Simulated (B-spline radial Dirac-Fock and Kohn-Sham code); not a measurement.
# Elastic scattering of 221 eV electrons by atomic rutherfordium

These are calculated numbers from a radial atomic solver; the model is relativistic (Dirac) partial waves in the static field of the Dirac-Fock atom with Furness-McCarthy exchange, without polarisation or absorption potentials. Below a few hundred eV the neglected polarisation potential matters, most of all at small angles.

Input file task.json (cfg lists n, l and occupation; rrms is the nuclear radius in fm):

```json
{"items": [{
  "Z": 104,
  "q": 0,
  "cfg": [[1, 0, 2], [2, 0, 2], [2, 1, 6], [3, 0, 2], [3, 1, 6], [3, 2, 10], [4, 0, 2], [4, 1, 6], [4, 2, 10], [4, 3, 14], [5, 0, 2], [5, 1, 6], [5, 2, 10], [5, 3, 14], [6, 0, 2], [6, 1, 6], [6, 2, 2], [7, 0, 2]],
  "A": 267,
  "rrms": 5.9532,
  "do": "elastic",
  "energies": [[221.0, 0]],
  "theta": [0, 10, 20, 30, 40, 50, 60, 70, 80, 90, 100, 110, 120, 130, 140, 150, 160, 170, 180]
}]}
```

Launch: `python xray2_run.py task.json out`

```
θ (°)  dσ/dΩ (Å²/sr)  Sherman function
    0           32.6             0.000
   10           8.36            -0.004
   20          0.372            -0.174
   30          0.542             0.011
   40          0.286             0.215
   50         0.0763             0.551
   60         0.0962            -0.172
   70          0.123            -0.434
   80          0.174            -0.255
   90          0.243            -0.037
  100          0.176             0.098
  110         0.0341             0.488
  120         0.0536            -0.032
  130          0.188            -0.088
  140          0.159            -0.107
  150         0.0250            -0.337
  160          0.189            -0.005
  170          0.686             0.002
  180          0.973             0.000
```

Question: What integrated cross sections go with this distribution?

Answer: The total elastic cross section is 4.39 Å², the first transport cross section 1.95 Å² and the second, weighted with (3/2) sin²θ, 1.94 Å². The mean deflection is ⟨1 − cos θ⟩ = 0.444, and 21 % of the collisions scatter beyond 90°.

On this grid of angles the cross section has minima near 20°, 50°, 110°, 150°, from interference among the few low partial waves with large phase shifts.
